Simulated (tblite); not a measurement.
C3HF3N2O.
Numbering: `[F:1][C:2]([F:3])([F:4])[c:5]1[n:6][n:7][cH:8][o:9]1` (hydrogens: H10 on C8)

Structure optimised with GFN2-xTB, isolated species.

Q: List the bond lengths, angles and torsions at this level.

A: 
| bond | length (Å) | order |
| --- | --- | --- |
| F1–C2, C2–F3 | 1.339 | single |
| C2–F4 | 1.327 | single |
| C2–C5 | 1.497 | single |
| C5–N6 | 1.292 | aromatic |
| N6–N7 | 1.338 | aromatic |
| N7–C8 | 1.290 | aromatic |
| C8–O9 | 1.339 | aromatic |
| C5–O9 | 1.346 | aromatic |
| C8–H10 | 1.070 | single |

Bonds in one row agree within 0.01 Å and their mean is given. Orders are formal, as drawn. A selection of angles:
| angle | degrees |
| --- | --- |
| F1–C2–F3 | 106.8 |
| F1–C2–C5 | 111.3 |
| C2–C5–N6 | 127.9 |
| C2–C5–O9 | 120.0 |
| N6–C5–O9 | 112.1 |
| C5–N6–N7 | 106.7 |
| N6–N7–C8 | 107.0 |
| N7–C8–O9 | 112.3 |
| C5–O9–C8 | 101.9 |

Torsions: F1–C2–C5–N6 120° (anticlinal).

The 5-membered ring C5–N6–N7–C8–O9 has internal angles of 101.9° to 112.3° (sum 540°, against 540° for a flat polygon); it is planar, 0.00 Å rms from its mean plane, widest ring torsion 0°.

Point group: Cs (every atom within 0.08 Å of its image). Its GFN2-xTB frequencies are all real (lowest 17 cm⁻¹). 2 starts were optimised and ended at 0.00 and 0.06 kcal/mol (GFN2-xTB); the lowest of these is shown.

The run took under 0.1 s of wall time on an Arm Neoverse V1 with one thread, no GPU, on a shared host. These figures are those of the optimisation.

The numbers are calculated, not measured.
